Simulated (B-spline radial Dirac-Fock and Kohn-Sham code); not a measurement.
# Scattering functions of Pu⁵⁵⁺

System: plutonium as Pu⁵⁵⁺, configuration [Kr] 4d3.

Input file task.json (cfg lists n, l and occupation; rrms is the nuclear radius in fm):

```json
{"items": [{
  "Z": 94,
  "q": 55,
  "cfg": [[1, 0, 2], [2, 0, 2], [2, 1, 6], [3, 0, 2], [3, 1, 6], [3, 2, 10], [4, 0, 2], [4, 1, 6], [4, 2, 3]],
  "A": 244,
  "rrms": 5.8948,
  "do": ["scatter"],
  "s": [0.0, 0.03, 0.04, 0.05, 0.06, 0.07, 0.09, 0.11, 0.14, 0.18, 0.22, 0.27, 0.33, 0.41, 0.51, 0.64, 0.79, 0.98, 1.22, 1.51, 1.87, 2.32, 2.88],
  "pz": [0, 0.1, 0.14, 0.19, 0.25, 0.35, 0.47, 0.65, 0.88, 1.2, 1.6, 2.2, 3.1, 4.2, 5.7, 7.8, 11.0, 14.0, 20.0, 27.0, 37.0],
  "hv_scatter": [1000, 8047.8, 10000, 17479.3, 100000, 200000, 500000, 1000000]
}]}
```

Launch: `python xray_run.py task.json out`

Calculated with an atomic code on a B-spline grid, using relativistic Hartree-Fock (Dirac-Fock) wave functions, averaged over the configuration. f₀ is the Fourier transform of the spherical electron density, S the Waller-Hartree incoherent function, and s = sin θ/λ. The electron scattering factor follows from the Mott-Bethe formula f_e = 0.023934 Å⁻¹·(Z − f₀)/s².

```
s (Å⁻¹)      f₀       S   f_e (Å)
      0  39.000   0.000         –
   0.03  38.990   0.009  1462.900
   0.04  38.982   0.016   822.997
   0.05  38.972   0.025   526.814
   0.06  38.960   0.037   365.924
   0.07  38.946   0.050   268.913
   0.09  38.910   0.082   162.781
   0.11  38.866   0.123   109.056
   0.14  38.783   0.198    67.427
   0.18  38.642   0.326    40.893
   0.22  38.468   0.484    27.461
   0.27  38.203   0.722    18.319
   0.33  37.820   1.063    12.347
   0.41  37.205   1.603     8.086
   0.51  36.284   2.394     5.311
   0.64  34.871   3.568     3.455
   0.79  33.014   5.049     2.339
   0.98  30.458   6.992     1.584
   1.22  27.171   9.390     1.075
   1.51  23.491  12.066     0.740
   1.87  19.735  15.003     0.508
   2.32  16.324  18.071     0.345
   2.88  13.355  21.060     0.233
```

f₀ starts at the number of electrons, 39, and has fallen to half at s ≈ 1.90 Å⁻¹. The sum of ⟨r²⟩ over the electrons is 1.509 bohr². For an ion f_e diverges as s goes to zero, because of the net charge.
